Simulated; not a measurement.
Harmonic frequencies (cm⁻¹) at PBE0-D4/def2-TZVP from the program: 63, 98, 105, 236, 270, 287, 429, 631, 803, 1547, 3562, 3670.

Each molecule was computed in one conformer, which needn't be the lowest.

**Question.** Which molecule is it?
A. `[OH][In]([Br])[Br]`
B. `[NH2][In]([Br])[Br]`
C. `[Cl][InH][GeH3]`
D. `[CH3][In]([Br])[Br]`

**Answer.** B.

Wall times of runs on species here: PBE0-D4/def2-TZVP vibrational analysis (4 runs), 61 s to 7.3 min each. They ran on 2 to 4 threads of various AMD EPYC and Arm Neoverse processors (where recorded). Some shared hosts; development build.
